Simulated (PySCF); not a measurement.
This PySCF input asks for the NMR shieldings of `B[N]([GaH2])BC`, CH$_{8}$B$_{2}$GaN; the geometry comes from GFN2-xTB.

```python
import basis_set_exchange as bse
import numpy as np
from pyscf import gto, dft
from pyscf.prop import nmr

atoms = """
B     1.062591   -1.000555    1.568751
N     0.379601   -0.318680    0.532189
Ga    1.468754    0.400355   -0.869641
B    -1.030216   -0.119559    0.492031
C    -1.624014    0.508821   -0.836053
H     2.238200   -1.110209    1.476264
H     0.479899   -1.449949    2.480145
H     1.175884    1.805730   -1.514875
H     2.786174   -0.373105   -1.231104
H    -1.702648   -0.398422    1.411743
H    -1.455800    1.590480   -0.824987
H    -1.093489    0.118152   -1.718734
H    -2.689322    0.347427   -0.983458
"""
names = dict.fromkeys(["B", "N", "Ga", "C", "H"], "pcSseg-1")
basis = {el: gto.basis.parse(bse.get_basis(n, elements=[el], fmt="nwchem")) for el, n in names.items()}
mol = gto.M(atom=atoms, basis=basis, charge=0, verbose=0)
mf = dft.RKS(mol, xc="PBE0")
mf.grids.level = 2
mf.grids.alignment = dft.numint.BLKSIZE   # the property module wants whole blocks of grid points
mf.conv_tol = 1e-9
mf.kernel()

calc = nmr.RKS(mf)   # GIAO
C = mf.mo_coeff
Co = C[:, mf.mo_occ > 0]
resp = mf.gen_response(singlet=True, hermi=2)
def vind(x):   # induced exchange potential for any number of trial vectors
    d = np.einsum("pi,xij,qj->xpq", C, 2 * x.reshape(-1, C.shape[1], Co.shape[1]), Co, optimize=True)
    return np.einsum("xpq,pi,qj->xij", resp(d - d.transpose(0, 2, 1)), C, Co, optimize=True).ravel()
mo1, _ = nmr.rhf.solve_mo1(calc, with_cphf=vind)
sigma = calc.kernel(mo1)
for i, s in enumerate(sigma):   # ppm
    print("%2d %-2s %9.2f" % (i, mol.atom_pure_symbol(i), np.trace(s) / 3))
```

Task: What are the results?

Result: 
```
 0 B      47.51
 1 N      25.41
 2 Ga   1274.49
 3 B      41.62
 4 C     168.81
 5 H      25.90
 6 H      25.75
 7 H      25.04
 8 H      25.39
 9 H      25.39
10 H      30.48
11 H      31.59
12 H      30.26
```

These numbers come from an equivalent density-fitted implementation of the same equations, which agrees with the script to about 0.01 ppm for H and up to a few tenths of a ppm for heavy atoms, so last digits may differ.

Relativistic effects, spin–orbit coupling among them, are left out; they matter for Ga and for the light atoms bonded to it.

Size and cost of the density-fitted run: 149 basis functions, 22 s wall time on 1 thread of an Arm Neoverse V2, shared host; peak memory 0.79 GiB.
